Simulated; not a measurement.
Breaking the B1–Br3 bond in BBr2H (SMILES BrBBr) (multiplicity 1 held, fragments rigid). Energies count from the point at 1.902 Å.
Geometry at that point (charge 0, multiplicity 1):
```xyz
4

B     -0.623    -0.381    -0.413
H     -1.500    -0.917    -0.993
Br    -0.328     1.478    -0.688
Br     0.460    -1.397     0.775
```

| level | energy at R = 6.086 Å (eV) | cost |
|---|---|---|
| R-HF/cc-pVDZ | 7.257 | - |
| U-HF/cc-pVDZ | 3.341 | - |
| R-MP2/cc-pVDZ | 5.475 | - |
| U-MP2/cc-pVDZ | 4.542 | - |
| R-SCS-MP2/cc-pVDZ | 5.107 | - |
| U-SCS-MP2/cc-pVDZ | 4.426 | - |
| R-CCSD/cc-pVDZ | 5.208 | - |
| U-CCSD/cc-pVDZ | 4.293 | - |
| R-CCSD(T)/cc-pVDZ | 1.464 | - |
| U-CCSD(T)/cc-pVDZ | 4.378 | - |
| R-CCSDT/cc-pVDZ | 4.431 | - |
| R-CCSDT(Q)/cc-pVDZ | 4.192 | - |
| CASSCF(6,4)/cc-pVDZ | 3.812 | - |
| SC-NEVPT2 on CASSCF(6,4)/cc-pVDZ | 4.502 | ×1 |
| FIC-NEVPT4(SD) on CASSCF(6,4)/cc-pVDZ | 4.374 | ×1 |
| FIC-MRCISD on CASSCF(6,4)/cc-pVDZ | 4.270 | - |
| FIC-MRCISD+Q on CASSCF(6,4)/cc-pVDZ | 4.351 | ×1 |

The rows run from 1.464 (R-CCSD(T)/cc-pVDZ) to 7.257 eV (R-HF/cc-pVDZ). At this length coupled cluster on a closed-shell reference breaks down: R-CCSD (5.208 eV) ends too high and R-CCSD(T) (1.464 eV) has turned over and lies far too low, so both are failures of the method and not the bond's true energy. In cc-pVDZ the value moves U-HF 3.341, U-MP2 4.542, U-CCSD 4.293, U-CCSD(T) 4.378, a shift of 1.037 from U-HF to U-CCSD(T).

Restricted levels (R-, RO-) in cc, def2 and unpolarised 6-31G sets keep to the state of the molecule at rest. U- levels take the lowest unrestricted solution at each point, which mixes spins at long bonds. Active spaces are followed from a long bond inwards. Curves can end on different states.

Correlated levels freeze the cores. Filled d and f shells under p-block atoms count as core.

Doubts at one or more of the structures used: a restricted determinant that unrestricted orbitals would lower (R-HF/cc-pVDZ, R-MP2/cc-pVDZ, R-SCS-MP2/cc-pVDZ, R-CCSD/cc-pVDZ, R-CCSD(T)/cc-pVDZ, R-CCSDT/cc-pVDZ, R-CCSDT(Q)/cc-pVDZ); a spin-contaminated determinant (U-HF/cc-pVDZ, U-MP2/cc-pVDZ, U-SCS-MP2/cc-pVDZ, U-CCSD/cc-pVDZ, U-CCSD(T)/cc-pVDZ); other coupled-cluster roots lie near (R-CCSD/cc-pVDZ, R-CCSD(T)/cc-pVDZ, R-CCSDT/cc-pVDZ, R-CCSDT(Q)/cc-pVDZ); T1 above 0.05 (R-CCSD/cc-pVDZ, R-CCSD(T)/cc-pVDZ, R-CCSDT/cc-pVDZ, R-CCSDT(Q)/cc-pVDZ); active orbitals that take no part (CASSCF(6,4)/cc-pVDZ, SC-NEVPT2 on CASSCF(6,4)/cc-pVDZ, FIC-NEVPT4(SD) on CASSCF(6,4)/cc-pVDZ, FIC-MRCISD on CASSCF(6,4)/cc-pVDZ, FIC-MRCISD+Q on CASSCF(6,4)/cc-pVDZ).

Run with Gaussian orbitals. Each number belongs to the level named beside it.

Costs are rough ratios of core time to FIC-NEVPT4(SD) on CASSCF(6,4)/cc-pVDZ (about 27 s over the structures, on one shared machine); a dash marks a level with no comparable run of its own.
